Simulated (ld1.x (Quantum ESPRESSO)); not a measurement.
BLYP TM dataset for caesium (Cs), scalar-relativistic all-electron reference.

ld1.x (Quantum ESPRESSO) 7.5 was run on this input:

```
&input
   title='Cs', zed=55., rel=1, dft='BLYP', iswitch=3,
   config='[Xe] 5d0 6s1 6p0',
   nld=3, rlderiv=4.40, eminld=-4.0, emaxld=5.0, deld=0.02
 /
 &inputp
   pseudotype=2, tm=.true., lloc=2,
   nlcc=.false.,
   file_pseudopw='Cs.UPF', file_wfcaegen='ae.wfc', file_wfcncgen='nc.wfc', file_beta='beta', file_chi='chi'
 /
3
5S  1  0   2.00   0.00  3.05  3.05  0.0
5P  2  1   6.00   0.00  3.35  3.35  0.0
5D  3  2   0.00   0.00  4.05  4.05  0.0
 &test
   configts(1)='5s2 5p6 5d0 6s1 6p0'
 /
```

Command:

```bash
ld1.x < Cs.in > Cs.out
```

Resulting log (shortened: banner, matrices, multipoles, cross overlaps and the repeated all-electron block are left out):

```
[... start of the log left out ...]
     s(5D/5D) =  1.000000  <r> =   6.5669  <r2> =   57.7046  r(max) =   3.6425
     s(6S/6S) =  1.000000  <r> =   5.6148  <r2> =   36.1045  r(max) =   4.6770
     s(6P/6P) =  1.000000  <r> =   8.3883  <r2> =   81.7026  r(max) =   6.8051

     ------------------------ End of All-electron run ------------------------

     --------------------- Generating NC pseudopotential ---------------------

      Generating local pot.: lloc=2, matching radius rcloc =   4.0500

      Wfc   5S  rcut= 3.058  Using Troullier-Martins method

      Wfc   5P  rcut= 3.379  Using Troullier-Martins method

       Warning: n=2, l=0 expected 1 nodes, found 2
       Setting wfc to zero for this iteration
       (This warning will only be printed once per wavefunction)

     ------------------- End of pseudopotential generation -------------------

     Computing logarithmic derivative in   4.42131

       Warning: n=1, l=0 expected 0 nodes, found 1
       Setting wfc to zero for this iteration
       (This warning will only be printed once per wavefunction)

       Warning: n=2, l=1 expected 0 nodes, found 1
       Setting wfc to zero for this iteration
       (This warning will only be printed once per wavefunction)

 %%%%%%%%%%%%%%%%%%%%%%%%%%%%%%%%%%%%%%%%%%%%%%%%%%%%%%%%%%%%%%%%%%%%%%%%%%%%%%
     Error in routine run_pseudo (1):
     Errors in PS-KS equation
 %%%%%%%%%%%%%%%%%%%%%%%%%%%%%%%%%%%%%%%%%%%%%%%%%%%%%%%%%%%%%%%%%%%%%%%%%%%%%%

     stopping ...
```

The run stopped because the pseudo-atom solver did not find the valence states with the expected number of nodes, which is the usual sign of a ghost state.

The run took about 0.7 s on one core of a shared server CPU.
